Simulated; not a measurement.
All-electron atom: neutral silicon in [Ne] 3s2 3p2 (the NIST ground configuration).

All-electron calculation, Dirac Kohn-Sham, BLYP, spin-unpolarised, spherical densities, point nucleus; open shells are shared between the two j in proportion to 2j + 1. Program: a radial shooting solver on a logarithmic mesh with Libxc functionals.

Energy parts (hartree):
| part | energy |
|---|---|
| total | -289.99995 |
| kinetic | 290.87041 |
| electron-nucleus | -692.28016 |
| Hartree | 132.22752 |
| exchange-correlation | -20.81772 |

Orbitals (lengths in bohr, moments of r in powers of bohr; r(90%) holds 90 % of the orbital's charge):
1s1/2: occ. 2; eigenvalue (hartree) -65.67351; r(90%) 0.199
2s1/2: occ. 2; eigenvalue (hartree) -5.11865; r(90%) 0.897
2p1/2: occ. 2; eigenvalue (hartree) -3.52721; r(90%) 0.903
2p3/2: occ. 4; eigenvalue (hartree) -3.50335; r(90%) 0.906
3s1/2: occ. 2; eigenvalue (hartree) -0.39261; r(90%) 3.30
3p1/2: occ. 0.666667; eigenvalue (hartree) -0.14513; r(90%) 4.50
3p3/2: occ. 1.33333; eigenvalue (hartree) -0.14394; r(90%) 4.52

The highest occupied level is 3p3/2 at -3.917 eV. For comparison, the ionisation energy in NIST's Atomic Spectra Database is 8.152 eV (measured). In exact Kohn-Sham theory the highest level is minus the ionisation energy, but local and semilocal functionals leave it too shallow, through self-interaction and a potential that decays too fast; potentials with the right tail come closer. Summed over all electrons, <r^2> = 33.04 bohr^2, which gives a Langevin (diamagnetic) susceptibility term of -26.2 x 10^-6 cm^3/mol.

Beside tabulated values, note that spin-unpolarised runs miss the spin-polarisation part of the exchange energy of open shells.

The calculation behind this took 0.07 s (wall time) on one thread (processor not recorded).
